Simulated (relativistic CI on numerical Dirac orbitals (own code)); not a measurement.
Computed by Dirac-Coulomb-Breit CI, orbitals from a KLI potential per configuration, model QED (radiative potential, 1s self-energy scaled to tabulated hydrogen-like ionisation energies up to Z = 110 and extrapolated), unscaled Slater integrals (own radial code, finite nucleus).

CI space (outside the closed core [Ar] 3d10): 4s²4p⁶4d¹⁰4f, 4s²4p⁶4d⁹4f², 4s²4p⁵4d¹⁰4f², 4s²4p⁶4d¹⁰5s, 4s²4p⁶4d¹⁰5p, 4s²4p⁶4d⁹4f5s, 4s4p⁶4d¹⁰4f², 4s²4p⁶4d¹⁰5d, 4s²4p⁶4d⁹4f5p, 4s²4p⁶4d¹⁰5f, 4s²4p⁶4d¹⁰5g, 4s²4p⁵4d¹⁰4f5s, 4s²4p⁶4d¹⁰6s, 4s²4p⁶4d⁹4f5f, 4s²4p⁶4d¹⁰6p, 4s²4p⁶4d¹⁰6d, 4s²4p⁶4d¹⁰6f, 4s4p⁶4d¹⁰5s², 4s²4p⁵4d¹⁰4f5d, 4s²4p⁶4d¹⁰7s. Double excitations out of closed p, d and f shells are left out; levels of such configurations are missing from the list, as are those of other unlisted configurations, and high levels can miss mixing partners.

At this charge energies of transitions that change n are usually good to better than 1 %, and those within a shell (Δn = 0) to a few per cent.

Outline of the computed level scheme of Lv LXX. Lowest level of each configuration: 4s²4p⁶4d¹⁰4f ²F°5/2 at 0.000 eV; 4s²4p⁶4d⁹4f² ⁴G5/2 at 404.534 eV.

Some strong electric-dipole decays among the lowest 45 levels: 4s²4p⁶4d⁹4f² ²D3/2 → 4s²4p⁶4d¹⁰4f ²F°5/2 (3.0e+12 s⁻¹); 4s²4p⁶4d⁹4f² ⁴G5/2 → 4s²4p⁶4d¹⁰4f ²F°5/2 (2.3e+12 s⁻¹); 4s²4p⁶4d⁹4f² ⁴G9/2 → 4s²4p⁶4d¹⁰4f ²F°7/2 (2.2e+10 s⁻¹); 4s²4p⁶4d⁹4f² ⁴F5/2 → 4s²4p⁶4d¹⁰4f ²F°5/2 (2.0e+10 s⁻¹); 4s²4p⁶4d⁹4f² ⁴P3/2 → 4s²4p⁶4d¹⁰4f ²F°5/2 (1.9e+10 s⁻¹); 4s²4p⁶4d⁹4f² ⁴F3/2 → 4s²4p⁶4d¹⁰4f ²F°5/2 (1.7e+10 s⁻¹); 4s²4p⁶4d⁹4f² ²D5/2 → 4s²4p⁶4d¹⁰4f ²F°5/2 (1.6e+10 s⁻¹); 4s²4p⁶4d⁹4f² ⁴G7/2 → 4s²4p⁶4d¹⁰4f ²F°5/2 (1.4e+10 s⁻¹).

LS names give the leading component of a level, which can be under half, so a name can repeat, a term be missing and a line seem to break the LS rules.

Cost: the run behind this took 1.9 s of wall time on one thread of Arm Neoverse V1. The host was shared with other jobs, which can slow a run.
